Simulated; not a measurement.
Correlation energies from several functionals, in hartree. Species: Am30+ [Kr] 4d10 4f14 5s2 5p3; Rb [Kr] 5s1; Al+ [Ne] 3s2; Rn [Rn]. All-electron calculation, non-relativistic Kohn-Sham, PBE, spin-polarised, spherical densities, point nucleus. Program: a radial shooting solver on a logarithmic mesh with Libxc functionals. Every spin shell is full or empty, so the densities are truly spherical. Functionals are evaluated on that one density, not self-consistently.

| functional | Am30+ | Rb | Al+ | Rn |
|---|---|---|---|---|
| PW92 | -7.8266 | -3.3448 | -0.93079 | -8.9914 |
| PZ | -7.8414 | -3.3428 | -0.92838 | -9.0018 |
| Wigner | -3.5426 | -1.9277 | -0.61587 | -4.6459 |
| PBE | -4.3211 | -1.7989 | -0.42273 | -5.3235 |
| LYP | -3.7727 | -1.7827 | -0.48156 | -4.6683 |
| P86 | -4.9788 | -2.0494 | -0.48060 | -5.9824 |
| OP (B88) | -3.7136 | -1.7203 | -0.46347 | -4.5787 |
| TPSS | -4.3199 | -1.8008 | -0.42738 | -5.3212 |
| revTPSS | -4.3428 | -1.8280 | -0.44018 | -5.3668 |
| SCAN | -4.3593 | -1.7982 | -0.42611 | -5.3452 |
| r2SCAN | -4.3654 | -1.8132 | -0.42958 | -5.3655 |

Time and hardware: 4 timed runs behind this took 0.08 to 0.22 s of wall time each, on one thread (processor not recorded).
